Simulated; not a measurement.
Isolated molecules relaxed with PBE0-D4/def2-TZVP; ΔE leaves out vibrations. CCSD(T)/CBS adds triple-zeta CCSD(T) − MP2 to the extrapolated MP2 energy (def2 sets, frozen cores). This one scheme is used for every species. Functionals use def2-TZVPP. B3LYP here is the variant with VWN-RPA as its local correlation; programs differ in this. Each species was taken in one conformer, which may not be the lowest.

Consider the ligand exchange at the Si–C bond: `NC(N)=C[SiH3]` + `NBF` → `FBN[SiH3]` + `C=C(N)N`.

```
       level  ΔE (kcal/mol)
      PBE-D4           -3.1
   r2SCAN-D4           -4.7
    B3LYP-D4           -5.6
HF/CBS(def2)           -9.6
```

Question: What does CCSD(T)/CBS give? (An estimate is asked.)

Answer: The calculation gave: -6.6 kcal/mol. The listed levels differ from it by 3.5, 1.9, 1.0, -3.0 kcal/mol.

Largest T1 diagnostic among the species: 0.012.

From PBE to PBE0 (25 % exact exchange), in def2-TZVPP and without D4, ΔE moves by −0.8 kcal/mol. In def2-TZVPP, CCSD(T) changes the Hartree–Fock value by +2.9 kcal/mol (the triples alone add +0.6 kcal/mol) and MP2 changes it by +3.1 kcal/mol.

CCSD(T)/CBS has its own doubt, a few kJ/mol and more with outer-core shells, so smaller differences from it don't rank the levels.

Wall times of runs on species here (6 to 13 atoms): PBE0-D4/def2-TZVPP single point (4 runs), 0.45 to 3.3 s each on 2 to 4 threads; PBE0-D4/def2-TZVP vibrational analysis (3 runs), 11 to 92 s each on 2 threads. They ran on Arm Neoverse V1 or Intel Xeon 6975P-C (where recorded). Some hosts were shared with other jobs. The program was a development build.
